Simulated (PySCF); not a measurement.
## Finite-field polarisability of Kr²⁺ (krypton, charge +2)

[Ar] 3d10 4s2 4p4, high-spin 3P determinant. All numbers are calculated (PySCF 2.14, scalar relativity by spin-free X2C-1e, in ANO-RCC-VTZP (6s5p3d1f, 43 functions)). Frozen: [Ar] 3d10. Energy changes in a uniform field (μhartree):

| axis | F (au) | HF | MP2 | CCSD | CCSD(T) |
| --- | --- | --- | --- | --- | --- |
| x | 0.0053 | -100.852 | -99.980 | -99.710 | -99.645 |
| x | 0.0106 | -403.420 | -399.932 | -398.848 | -398.589 |
| y | 0.0053 | -98.826 | -98.749 | -98.539 | -98.568 |
| y | 0.0106 | -395.327 | -395.019 | -394.179 | -394.295 |

By symmetry the remaining axis equals x.

Derive α along x at CCSD(T) from the two fields.

With ΔE = −αF²/2 − γF⁴/24, α = −(16 ΔE(F) − ΔE(2F))/(6F²) = 7.095 bohr³.

And the mean polarisability at each level?

The components xx, yy, zz at CCSD(T) are 7.095, 7.018, 7.095, the third axis being equal by symmetry to one of the two computed. Means: HF 7.132, MP2 7.089, CCSD 7.071, CCSD(T) 7.069 bohr³.

The basis has no added diffuse functions, which lowers α.
